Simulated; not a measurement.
All-electron atom: the actinium ion Ac+ in [Rn] 7s2 (the NIST ground configuration).

Calculated with a radial shooting solver on a logarithmic mesh with Libxc functionals: Dirac Kohn-Sham, PBE, spin-unpolarised, spherical densities, finite nucleus; Fermi nuclear charge, rms radius 5.6697 fm.

Energy parts (Ry):
| part | energy |
|---|---|
| total | -51546.5500 |
| kinetic | 62003.7723 |
| electron-nucleus | -131977.4950 |
| Hartree | 19327.4577 |
| exchange-correlation | -900.2850 |

Orbitals (lengths in bohr, moments of r in powers of bohr; r(max) is where P^2 peaks):
| orbital | occ. | eigenvalue (Ry) | <r^4> | <r> | r(max) | <r^2> | small-component weight |
|---|---|---|---|---|---|---|---|
| 1s1/2 | 2 | -7847.012 | 2.337e-07 | 0.01434 | 0.008617 | 0.0002874 | 1.18e-01 |
| 2s1/2 | 2 | -1447.638 | 0.00003224 | 0.05946 | 0.05105 | 0.004257 | 2.76e-02 |
| 2p1/2 | 2 | -1395.539 | 0.00001859 | 0.04833 | 0.03672 | 0.002951 | 2.77e-02 |
| 2p3/2 | 4 | -1156.708 | 0.00003335 | 0.05815 | 0.04527 | 0.004120 | 2.38e-02 |
| 3s1/2 | 2 | -361.3176 | 0.001150 | 0.1547 | 0.1439 | 0.02752 | 9.42e-03 |
| 3p1/2 | 2 | -337.4024 | 0.0009800 | 0.1455 | 0.1334 | 0.02479 | 9.38e-03 |
| 3p3/2 | 4 | -282.8704 | 0.001502 | 0.1632 | 0.1504 | 0.03097 | 8.22e-03 |
| 3d3/2 | 4 | -244.1114 | 0.0009602 | 0.1410 | 0.1160 | 0.02335 | 8.11e-03 |
| 3d5/2 | 6 | -232.8589 | 0.001087 | 0.1463 | 0.1206 | 0.02500 | 7.81e-03 |
| 4s1/2 | 2 | -90.14273 | 0.02383 | 0.3376 | 0.3210 | 0.1288 | 3.37e-03 |
| 4p1/2 | 2 | -79.43237 | 0.02448 | 0.3365 | 0.3172 | 0.1290 | 3.27e-03 |
| 4p3/2 | 4 | -65.46433 | 0.03630 | 0.3724 | 0.3507 | 0.1575 | 2.82e-03 |
| 4d3/2 | 4 | -48.15804 | 0.03908 | 0.3710 | 0.3393 | 0.1587 | 2.61e-03 |
| 4d5/2 | 6 | -45.56794 | 0.04368 | 0.3819 | 0.3491 | 0.1680 | 2.50e-03 |
| 4f5/2 | 6 | -22.89195 | 0.05057 | 0.3761 | 0.3000 | 0.1665 | 2.16e-03 |
| 4f7/2 | 8 | -22.23962 | 0.05346 | 0.3817 | 0.3043 | 0.1714 | 2.11e-03 |
| 5s1/2 | 2 | -19.72388 | 0.4606 | 0.7152 | 0.6754 | 0.5719 | 1.03e-03 |
| 5p1/2 | 2 | -15.68682 | 0.5672 | 0.7480 | 0.6979 | 0.6285 | 9.44e-04 |
| 5p3/2 | 4 | -12.55493 | 0.8522 | 0.8280 | 0.7699 | 0.7698 | 7.96e-04 |
| 5d3/2 | 4 | -6.65152 | 1.577 | 0.9449 | 0.8439 | 1.015 | 6.11e-04 |
| 5d5/2 | 6 | -6.19797 | 1.788 | 0.9744 | 0.8684 | 1.080 | 5.78e-04 |
| 6s1/2 | 2 | -3.47984 | 11.71 | 1.600 | 1.465 | 2.857 | 2.43e-04 |
| 6p1/2 | 2 | -2.35510 | 19.51 | 1.798 | 1.610 | 3.630 | 1.92e-04 |
| 6p3/2 | 4 | -1.85360 | 31.74 | 2.026 | 1.801 | 4.613 | 1.52e-04 |
| 6d3/2 | 0 | -0.62420 | 191.2 | 3.047 | 2.478 | 10.70 | 6.60e-05 |
| 6d5/2 | 0 | -0.58803 | 223.8 | 3.171 | 2.580 | 11.59 | 6.07e-05 |
| 7s1/2 | 2 | -0.68006 | 434.0 | 3.943 | 3.558 | 17.34 | 4.15e-05 |
| 7p1/2 | 0 | -0.45536 | 926.1 | 4.746 | 4.233 | 25.18 | 2.85e-05 |
| 7p3/2 | 0 | -0.39175 | 1378 | 5.256 | 4.705 | 30.84 | 2.40e-05 |

The highest occupied level is 7s1/2 at -9.253 eV. The electron density at the nucleus is 4.846e+06 e/bohr^3. The density falls to 0.001 e/bohr^3 at r = 5.15 bohr. Summed over all electrons, <r^2> = 87.78 bohr^2, which gives a Langevin (diamagnetic) susceptibility term of -69.5 x 10^-6 cm^3/mol. For comparison, the ionisation energy in NIST's Atomic Spectra Database is 11.75 eV (semi-empirical). In exact Kohn-Sham theory the highest level is minus the ionisation energy, but local and semilocal functionals leave it too shallow, through self-interaction and a potential that decays too fast; potentials with the right tail come closer.

Time and hardware: the calculation behind this took 0.22 s on one thread (processor not recorded).
